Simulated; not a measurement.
Values are calculated unless marked as measured or tabulated.
Species: Th65+. Configuration: [Ar] 3d7. Code: a radial shooting solver on a logarithmic mesh with Libxc functionals. Model: Dirac Kohn-Sham, PBE, spin-unpolarised, spherical densities, finite nucleus; open shells fill j = l - 1/2 first; Fermi nuclear charge, rms radius 5.7848 fm. Some entries of the table are withheld. Estimate them.

orbital  occ.  eigenvalue (hartree)  <1/r> (bohr^-1)
1s1/2       2                   (1)            117.8
2s1/2       2                   (2)            29.78
2p1/2       2             -884.3238            29.73
2p3/2       4             -757.0989            22.31
3s1/2       2             -336.8980            11.26
3p1/2       2             -326.0850            11.17
3p3/2       4             -294.5666            9.197
3d3/2       4                   (3)              (4)
3d5/2       3                   (5)              (6)

Answer. 
(1) 1s1/2 eigenvalue (hartree): -4197.380
(2) 2s1/2 eigenvalue (hartree): -909.6733
(3) 3d3/2 eigenvalue (hartree): -278.4091
(4) 3d3/2 <1/r> (bohr^-1): 9.065
(5) 3d5/2 eigenvalue (hartree): -271.7123
(6) 3d5/2 <1/r> (bohr^-1): 8.658

The run behind this needed 0.06 s of wall time on one thread (processor not recorded).
